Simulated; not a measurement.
Computed with an electronic-structure code on PBE0-D4/def2-TZVP structures; ΔE is electronic, products minus reactants. CCSD(T)/CBS adds triple-zeta CCSD(T) − MP2 to the extrapolated MP2 energy (def2 sets, frozen cores). This one scheme is used for every species. DFT in def2-TZVPP. HSE06 is defined as in plane-wave codes. Each species was taken in one conformer, which may not be the lowest.

`CC(F)[SiH3]` + `[OH][Al]([OH])[SH]` → `[OH][Al]([SH])[O][SiH3]` + `CCF`  (ligand exchange at the Si–C bond)

`CC(F)[SiH3]`:

```xyz
11

C     1.169   -0.334   -0.736
C     0.444    0.308    0.422
F     0.675    1.691    0.393
Si   -1.438    0.035    0.414
H     0.777    0.019   -1.693
H     2.236   -0.105   -0.695
H     1.051   -1.420   -0.698
H     0.861   -0.055    1.369
H    -1.709   -1.424    0.529
H    -2.003    0.540   -0.864
H    -2.061    0.745    1.559
```

`[OH][Al]([OH])[SH]`:

```xyz
7

O     0.634    0.310    1.308
Al   -0.076   -0.044   -0.184
O     0.749   -0.400   -1.612
S    -2.239   -0.045   -0.290
H     1.571    0.343    1.486
H     1.696   -0.438   -1.723
H    -2.336    0.273    1.014
```

`[OH][Al]([SH])[O][SiH3]`:

```xyz
10

O     0.445   -2.467   -0.328
Al   -0.166   -1.139    0.509
S    -1.200   -1.384    2.404
O     0.031    0.391   -0.135
Si    0.397    1.698   -1.029
H     0.374   -3.371   -0.029
H    -1.407   -0.061    2.523
H    -0.477    1.757   -2.230
H     1.818    1.649   -1.465
H     0.185    2.928   -0.220
```

`CCF`:

Cartesian coordinates in Å:
```
C 0.406 0.561 -0.336
C -0.446 -0.495 0.312
F 0.336 -1.580 0.676
H -0.214 1.415 -0.621
H 0.889 0.172 -1.234
H 1.178 0.911 0.352
H -1.219 -0.863 -0.370
H -0.929 -0.121 1.220
```

Question: Is it downhill or uphill in electronic energy at CCSD(T)/CBS, and by how much? (Estimate.)

Answer: The calculation gave: Downhill: ΔE = -1.41 eV.

Question: What do these levels give: LDA (SPW92), r2SCAN0-D4, B2PLYP, PBE, r2SCAN, PBE0, HSE06, BHLYP, HF/def2-SVP, SCS-MP2/def2-TZVPP, HF/def2-QZVPP, CCSD/CBS(def2)? (Estimate.)

Answer: Computed: LDA (SPW92) -1.20, r2SCAN0-D4 -1.44, B2PLYP -1.46, PBE -1.24, r2SCAN -1.39, PBE0 -1.34, HSE06 -1.34, BHLYP -1.56, HF/def2-SVP -1.69, SCS-MP2/def2-TZVPP -1.51, HF/def2-QZVPP -1.75, CCSD/CBS(def2) -1.45 eV.

Largest T1 diagnostic among the species: 0.012.

From PBE to PBE0 (25 % exact exchange), in def2-TZVPP and without D4, ΔE moves by −0.10 eV. Leaving LDA and LC-ωPBE aside and taking each functional with its dispersion term where it has one, the values, not all of them listed here, spread over 0.35 eV, from BHLYP-D4 to revPBE-D4. LDA lies +0.04 eV from PBE without D4. In def2-TZVPP, CCSD(T) changes the Hartree–Fock value by +0.30 eV (the triples alone add +0.04 eV) and MP2 changes it by +0.27 eV.

Wall-clock times of runs on species here (7 to 11 atoms): revPBE-D4/def2-TZVPP single point (4 runs), 1.3 to 4.3 s each on 2 to 4 threads; PBE0-D4/def2-TZVPP single point (4 runs), 1.6 to 6.5 s each on 2 to 4 threads; CCSD(T)/def2-SVP single point (4 runs), 0.85 to 6 s each on 2 to 4 threads; CCSD(T)/def2-QZVPP single point, 7.5 s on one NVIDIA H100 GPU, with 2 threads; PBE0-D4/def2-TZVP relaxation (4 runs), 9.5 to 41 s each on 2 to 4 threads; PBE0-D4/def2-TZVP vibrational analysis (3 runs), 30 s to 3.2 min each on 2 to 4 threads. The processor was Arm Neoverse V1 (where recorded). Some hosts and some GPUs were shared, so the times are rough. The program was a development build.
